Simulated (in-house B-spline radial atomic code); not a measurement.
## Ionising Cf II (Cf+) with different functionals

Computed with an all-electron radial atomic-structure program (B-spline basis): scalar-relativistic (spin-free X2C) Hamiltonian, Fermi nucleus of rms radius 5.84348 fm, spin-polarised at highest spin, spherical fractional occupations for the functionals, the average over the highest-spin determinants for Hartree-Fock. The ionisation energy is the difference of two self-consistent energies, [Rn] 5f10 7s1 → [Rn] 5f10, without Breit or QED terms; ε is the level of the shell that loses the electron (its least bound occupied spin orbital). There is no spin-orbit coupling in this Hamiltonian.

Hybrids are left out here: with spherical fractional occupations of an open shell their exact exchange keeps a self-interaction that integer-occupation calculations don't have.

```json
{"method": "Hartree-Fock", "rung": "Hartree-Fock", "ΔSCF (eV)": "11.27", "-ε(7s) (eV)": "11.33"}
{"method": "LDA VWN5", "rung": "LDA", "ΔSCF (eV)": "12.80", "-ε(7s) (eV)": "9.97"}
{"method": "LDA PW92", "rung": "LDA", "ΔSCF (eV)": "12.79", "-ε(7s) (eV)": "9.96"}
{"method": "LDA exchange-only", "rung": "LDA", "ΔSCF (eV)": "12.06", "-ε(7s) (eV)": "9.29"}
{"method": "PBE", "rung": "GGA", "ΔSCF (eV)": "12.55", "-ε(7s) (eV)": "9.69"}
{"method": "PBEsol", "rung": "GGA", "ΔSCF (eV)": "12.50", "-ε(7s) (eV)": "9.74"}
{"method": "BLYP", "rung": "GGA", "ΔSCF (eV)": "12.60", "-ε(7s) (eV)": "9.65"}
{"method": "RPBE", "rung": "GGA", "ΔSCF (eV)": "12.43", "-ε(7s) (eV)": "9.57"}
{"method": "PW91", "rung": "GGA", "ΔSCF (eV)": "12.60", "-ε(7s) (eV)": "9.76"}
{"method": "BP86", "rung": "GGA", "ΔSCF (eV)": "12.62", "-ε(7s) (eV)": "9.89"}
{"method": "AM05", "rung": "GGA", "ΔSCF (eV)": "?", "-ε(7s) (eV)": "?"}
{"method": "OLYP", "rung": "GGA", "ΔSCF (eV)": "12.21", "-ε(7s) (eV)": "9.29"}
{"method": "TPSS", "rung": "meta-GGA", "ΔSCF (eV)": "12.21", "-ε(7s) (eV)": "9.51"}
{"method": "SCAN", "rung": "meta-GGA", "ΔSCF (eV)": "12.45", "-ε(7s) (eV)": "9.94"}
{"method": "r2SCAN", "rung": "meta-GGA", "ΔSCF (eV)": "12.25", "-ε(7s) (eV)": "9.81"}
{"method": "M06-L", "rung": "meta-GGA", "ΔSCF (eV)": "11.44", "-ε(7s) (eV)": "9.41"}
{"method": "revTPSS", "rung": "meta-GGA", "ΔSCF (eV)": "?", "-ε(7s) (eV)": "?"}
```

**Question.** What does revTPSS give?

**Answer.** ΔSCF 12.18 eV, and -ε(7s) = 9.53 eV.

**Question.** What does AM05 give?

**Answer.** ΔSCF 12.46 eV, and -ε(7s) = 9.71 eV.

**Question.** Among the functionals, which spreads more, the ΔSCF values or the orbital energies?

**Answer.** The ΔSCF values: ΔSCF values span about 1.36 eV and the orbital energies 0.67 eV.

**Question.** How do they compare with the NIST value?

**Answer.** NIST lists 12.0 eV ± 0.4 (semi-empirical, ground level to ground level). Errors run from -0.73 to +0.80 eV; all lie within about twice that uncertainty, so the table can't rank the methods. Hartree-Fock also lacks correlation.

Timing: 17 timed runs behind this needed 0.77 to 8.5 s of wall time each (median 0.87 s), on one thread (processor not recorded).
